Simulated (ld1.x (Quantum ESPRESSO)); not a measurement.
**neodymium (Nd): PAW pseudisation with LDA (PZ), scalar-relativistic reference atom.**

ld1.x (Quantum ESPRESSO) 7.5 was run on this input:

```
&input
   title='Nd', zed=60., rel=1, dft='PZ', iswitch=3,
   config='[Xe] 4f4 5d0 6s1 6p0',
   nld=4, rlderiv=4.20, eminld=-3.0, emaxld=5.0, deld=0.02
 /
 &inputp
   pseudotype=3, lpaw=.true., tm=.true., lloc=-2, rcloc=1.45,
   nlcc=.true., new_core_ps=.true.,
   which_augfun='PSQ', rmatch_augfun_nc=.true.,
   file_pseudopw='Nd.UPF', file_wfcaegen='ae.wfc', file_wfcncgen='nc.wfc', file_beta='beta', file_chi='chi', file_wfcusgen='us.wfc'
 /
8
6S  1  0   1.00   0.00  2.40  2.75  0.0
6S  1  0   0.00   1.00  2.40  2.75  0.0
6P  2  1   0.00   0.00  2.95  3.50  0.0
6P  2  1   0.00   0.45  2.95  3.50  0.0
5D  3  2   0.00   0.00  3.05  3.85  0.0
5D  3  2   0.00   0.05  3.05  3.85  0.0
4F  4  3   4.00   0.00  1.60  1.70  0.0
4F  4  3   0.00   1.45  1.60  1.70  0.0
 &test
   configts(1)='4f4 5d0 6s1 6p0'
 /
```

Command:

```bash
ld1.x < Nd.in > Nd.out
```

The program printed (shortened: banner, matrices, multipoles, cross overlaps and the repeated all-electron block are left out):

```
[... start of the log left out ...]
     s(5D/5D) =  1.000000  <r> =   2.8676  <r2> =    9.7608  r(max) =   2.1829
     s(6S/6S) =  1.000000  <r> =   3.9671  <r2> =   17.6476  r(max) =   3.5101
     s(6P/6P) =  1.000000  <r> =   4.9915  <r2> =   27.9495  r(max) =   4.4511

     ------------------------ End of All-electron run ------------------------

     --------------------- Generating PAW atomic setup --------------------

      Generating local potential from pseudized AE potential:
      Matching radius rcloc =   1.4500
      Enforcing V''(0)=0 (lloc=-2)

      Local pseudo, rcloc= 1.463 Estimated cut-off energy=    14.75 Ry

      Computing core charge for nlcc:

       r > 2.80 : true rho core
      Core charge pseudized with two Bessel functions
      Integrated core pseudo-charge :   7.59
      Wfc-us  6S rcutus= 2.734  Estimated cut-off energy=    15.69 Ry
      Wfc-us  6S rcutus= 2.734  Estimated cut-off energy=     6.99 Ry
      Wfc-us  6P rcutus= 3.510  Estimated cut-off energy=     5.64 Ry
      Wfc-us  6P rcutus= 3.510  Estimated cut-off energy=     6.74 Ry
      Wfc-us  5D rcutus= 3.879  Estimated cut-off energy=     7.79 Ry
      Wfc-us  5D rcutus= 3.879  Estimated cut-off energy=    13.82 Ry
      Wfc-us  4F rcutus= 1.700  Estimated cut-off energy=    54.87 Ry
      Wfc-us  4F rcutus= 1.700  Estimated cut-off energy=    94.92 Ry

     Required augmentation: PSQ   radius:    3.850000

 %%%%%%%%%%%%%%%%%%%%%%%%%%%%%%%%%%%%%%%%%%%%%%%%%%%%%%%%%%%%%%%%%%%%%%%%%%%%%%
     Error in routine find_q (1):
     too many iterations
 %%%%%%%%%%%%%%%%%%%%%%%%%%%%%%%%%%%%%%%%%%%%%%%%%%%%%%%%%%%%%%%%%%%%%%%%%%%%%%

     stopping ...
```

The run stopped because no Bessel wave vectors were found for the pseudised augmentation function at its matching radius.

The run took about 0.17 s on one core of a shared server CPU.
